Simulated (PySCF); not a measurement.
Isomers of [C6H7N2]-.

All values: PBE0/pcSseg-1 (PySCF) at GFN2-xTB geometries, gas phase, one conformer each.

(1) Rank by LUMO energy, lowest first.
A. `[CH3:1][CH:2]([CH3:3])[C-:4]([C:5]#[N:6])[C:7]#[N:8]` (charge -1) with C1–C2–C4–C5 -61°
B. `[CH2:1]=[C:2]([CH3:3])[c:4]1[cH:5][n-:6][cH:7][n:8]1` (charge -1) with C1–C2–C4–C5 180°
C. `[CH2:1]=[CH:2][CH2:3][c:4]1[cH:5][n:6][n-:7][cH:8]1` (charge -1) with C1–C2–C3–C4 -112°, C2–C3–C4–C5 -92°

(2) Rank by HOMO–LUMO gap, lowest first.
A. `[CH2:1]=[CH:2][c:3]1[n-:4][cH:5][n:6][c:7]1[CH3:8]` (charge -1) with C1–C2–C3–N4 0°
B. `[CH2:1]=[C:2]([CH3:3])[c:4]1[cH:5][n-:6][cH:7][n:8]1` (charge -1) with C1–C2–C4–C5 180°
C. `[CH3:1][CH:2]([CH3:3])[C-:4]([C:5]#[N:6])[C:7]#[N:8]` (charge -1) with C1–C2–C4–C5 -61°

## Answers

(1) C (4.00 eV), B (4.38 eV), A (4.76 eV).

(2) A (4.94 eV), B (5.14 eV), C (5.40 eV).

All values together:

| SMILES | HOMO (eV) | LUMO (eV) | lowest IAO charge (e) | highest IAO charge (e) | lowest Hirshfeld charge (e) | highest Hirshfeld charge (e) |
| --- | --- | --- | --- | --- | --- | --- |
| CC(C)[C-](C#N)C#N | -0.64 | 4.76 | -0.447 (N) | +0.135 (H) | -0.391 (N) | +0.028 (H) |
| C=Cc1[n-]cnc1C | -0.63 | 4.31 | -0.445 (N) | +0.141 (H) | -0.297 (N) | +0.023 (H) |
| C=C(C)c1c[n-]cn1 | -0.76 | 4.38 | -0.436 (N) | +0.146 (H) | -0.305 (N) | +0.029 (H) |
| C=CCc1cn[n-]c1 | -1.07 | 4.00 | -0.374 (C) | +0.136 (H) | -0.262 (N) | +0.034 (H) |

Conformers: `[CH3:1][CH:2]([CH3:3])[C-:4]([C:5]#[N:6])[C:7]#[N:8]` (charge -1) with C1–C2–C4–C5 -61°; `[CH2:1]=[CH:2][c:3]1[n-:4][cH:5][n:6][c:7]1[CH3:8]` (charge -1) with C1–C2–C3–N4 0°; `[CH2:1]=[C:2]([CH3:3])[c:4]1[cH:5][n-:6][cH:7][n:8]1` (charge -1) with C1–C2–C4–C5 180°; `[CH2:1]=[CH:2][CH2:3][c:4]1[cH:5][n:6][n-:7][cH:8]1` (charge -1) with C1–C2–C3–C4 -112°, C2–C3–C4–C5 -92°.

Run times: 4 timed runs behind this (PBE0/pcSseg-1 NMR shielding; inputs of 15 atoms) needed 20 to 51 s of wall time each, on one thread of Arm Neoverse V2 or Intel Xeon Platinum 8259CL (where recorded). Some hosts were shared with other jobs.
